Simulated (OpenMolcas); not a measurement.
V2+ with 6 ligands (hydrogen cyanide (N-bound)) in tetragonal octahedral coordination (D4h) at 2.17 Å, the axial distance 2.148 Å. Ligand basis ANO-RCC-VDZP.
```
V     0.0000    0.0000    0.0000
N     2.1700    0.0000    0.0000
C     3.3200    0.0000    0.0000
H     4.3900    0.0000    0.0000
N     0.0000    2.1700    0.0000
C     0.0000    3.3200    0.0000
H     0.0000    4.3900    0.0000
N    -2.1700    0.0000    0.0000
C    -3.3200    0.0000    0.0000
H    -4.3900    0.0000    0.0000
N     0.0000   -2.1700    0.0000
C     0.0000   -3.3200    0.0000
H     0.0000   -4.3900    0.0000
N     0.0000    0.0000    2.1483
C     0.0000    0.0000    3.2983
H     0.0000    0.0000    4.3683
N     0.0000    0.0000   -2.1483
C     0.0000    0.0000   -3.2983
H     0.0000    0.0000   -4.3683
```

```yaml
Program: OpenMolcas
Method: "SS-CASPT2, IPEA 0.25 Eh, imaginary shift 0.1 Eh (closed shells correlated: 3s 3p and the ligand valence shells)"
Basis: ANO-RCC-VDZP [5s4p2d1f]
Scalar_Hamiltonian: DKH2, point nucleus
Active_space: 3 electrons in 5 orbitals (3d)
State_averaging: 2S+1 = 4 even, 10 roots; 2S+1 = 2 even, 40 roots
Spin-orbit_coupling: RASSI with atomic mean-field integrals over the reference wave functions
```

Q: What is the spin-free ground state (labels of D4, the rotations of D4h)?

A: 4B1, 1-fold in its orbital part; it has the highest spin that d3 allows.

Q: Where is the first state of the same spin?

A: 4E at 14700 cm-1 above the ground state.

Q: What are the lowest two levels with spin-orbit coupling?

A: A 2-fold level E3/2 with g = 1.97, 3.95, 3.95, then a 2-fold level E1/2 0 cm-1 above it. Their leading multiplicities are 4 (100 %) and 4 (100 %).

Q: What is χT at 300 K, and how does it compare with the textbook value?

A: The lowest level has 2S+1 = 4, for which the spin-only value is χT = S(S+1) / 2 = 1.875 cm3 K/mol (g = 2). The computed 1.860 at 300 K differs by -0.015, through a little spin-orbit mixing out of the ground term, against the free-electron g of 2.0023, which raises it.

Over all roots computed the reference weight is 0.56 to 0.57; a low but even weight reflects the number of correlated electrons. Ligand-to-metal charge-transfer states are missing. With no ligand orbital active B as a rule stays too high, so bands that hang on it stand too high and its fall with covalency is understated. With one d shell and no ligand orbital active, 10Dq can be off by tens of per cent for divalent 3d ions, low with halides held by bare charges and at times high in hosts. No π* orbital is active, which lowers the field, and the bond length is a model value, so 10Dq can be off either way by tens of per cent, and charge-transfer states below the high d-d states are missing. No measured value stands beside these numbers; the geometry is a model, was not optimised and need not be the one that this ion takes.

Timing: the OpenMolcas run behind this (19 atoms in its input) took 14 min on one thread of Arm Neoverse V1. Launch command: `OMP_NUM_THREADS=1 MOLCAS_MEM=2457 MOLCAS_PROJECT=a pymolcas a.inp > a.log`. The machine was shared with other jobs.
